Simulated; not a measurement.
Reactions of `CBCCO`.

Calculated with an electronic-structure code (gas phase, PBE0-D4/def2-TZVP geometries, no zero-point term in ΔE). CCSD(T)/CBS adds triple-zeta CCSD(T) − MP2 to the extrapolated MP2 energy (def2 sets, frozen cores). This one scheme is used for every species, atoms too. DFT in def2-TZVPP. Open shells (•) are unrestricted, without spin–orbit coupling. Spin–orbit coupling would lower the free atoms: a little for B, C, O. Bonds to Ga, Se are less sure, by a few kJ/mol each and by 10 to 20 or more in all where they break to atoms, as the def2 sets lack core-valence functions. Scalar relativity is left out up to krypton. Each species was taken in one conformer, which may not be the lowest. Close contacts that the SMILES don't draw, and that count in the energies: Se···B 2.35 Å in `CBC[SeH]`.

| reaction | PBE-D4 (eV) | CCSD(T)/CBS(def2) (eV) |
| --- | --- | --- |
| `CBCCO` + H₂ → `CBCC` + H₂O | -1.00 | -1.09 |
| `CBCCO` → B• + 3 C• + 9 H• + O• | 56.82 | 55.72 |
| `CBCCO` + H₂O → `OBCCO` + CH₄ | -1.48 | -1.45 |
| `CBCCO` → `[CH2]` (triplet) + `BCCO` | 5.15 | 5.05 |
| `CBCCO` + H–F → `OCCBF` + CH₄ | -1.54 | -1.54 |
| `CBCCO` + H₂Se → `CBC[SeH]` + CH₃OH | -0.20 | -0.13 |
| `CBCCO` + `[NH2][GaH][OH]` → `C[BH][Ga]([NH2])[OH]` + `CCO` | 0.14 | 0.14 |

Largest T1 diagnostic: 0.014, for `[NH2][GaH][OH]`.

Wall times of runs on species here: PBE0-D4/def2-TZVP vibrational analysis (14 runs), 0.15 s to 3.1 min each. They ran on 2 to 4 threads of various AMD EPYC, Arm Neoverse and Intel Xeon processors (where recorded), plus one NVIDIA H100 GPU for one of the runs. Some shared hosts and GPUs; development build.
